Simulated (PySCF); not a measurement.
# A PySCF run on BAt

State: ³Π (triplet), unpaired electrons σ ↑, π ↑, a second solution, started from another occupation.

An equivalent input (the run itself took its basis sets from the Basis Set Exchange, started from a PBE0 density and held the occupation σ 7α 6β, πx 4α 3β, πy 3α 3β, δx 1α 1β, δy 1α 1β):

```python
from pyscf import gto, dft
mol = gto.M(atom='B 0 0 0; At 0 0 2.238', basis={'B': 'def2-SVP', 'At': 'def2-SVP'}, ecp={'At': 'def2-SVP'},
            charge=0, spin=2, verbose=4, symmetry='C2v')
mf = dft.UKS(mol, xc='PBE0')
mf.grids.atom_grid = (80, 434)
mf.grids.prune = dft.gen_grid.treutler_prune
mf.irrep_nelec = {'A1': (8, 7), 'A2': (1, 1), 'B1': (4, 3), 'B2': (3, 3)}
mf.conv_tol = 1e-9
mf.max_cycle = 60
mf.diis_space = 10
mf.kernel()
```

The log (some set-up lines and the per-cycle HOMO/LUMO lines removed):

```
******** <class 'pyscf.dft.uks_symm.SymAdaptedUKS'> ********
method = SymAdaptedUKS
damping factor = 0
level_shift factor = 0
DIIS = <class 'pyscf.scf.diis.CDIIS'>
diis_start_cycle = 1
diis_space = 10
diis_damp = 0
SCF conv_tol = 1e-09
SCF conv_tol_grad = None
SCF max_cycles = 60
number electrons alpha = 16  beta = 14
Set gradient conv threshold to 3.16228e-05
init E= -287.126423650965
cycle= 1 E= -287.125958512045  delta_E= 0.000465  |g|= 0.000391  |ddm|= 0.00187
cycle= 2 E= -287.125958597454  delta_E= -8.54e-08  |g|= 0.000288  |ddm|= 0.00126
cycle= 3 E= -287.125958650042  delta_E= -5.26e-08  |g|= 4.1e-05  |ddm|= 0.000564
cycle= 4 E= -287.125958651276  delta_E= -1.23e-09  |g|= 2.77e-05  |ddm|= 9.92e-05
cycle= 5 E= -287.125958652213  delta_E= -9.38e-10  |g|= 9.3e-06  |ddm|= 6.64e-05
Extra cycle  E= -287.125958652271  delta_E= -5.81e-11  |g|= 1.26e-05  |ddm|= 3.83e-05
converged SCF energy = -287.125958652271  <S^2> = 2.0079152  2S+1 = 3.0052722
```

Repeating this along the bond gives Re = 2.171 Å and ωe = 604 cm⁻¹.

A point of this curve took 0.46 CPU seconds beside 0.078 for the integrals, on Arm Neoverse V2 (shared host).

These are scalar-relativistic numbers at best; spin–orbit coupling would shift them, the dissociation energy most.
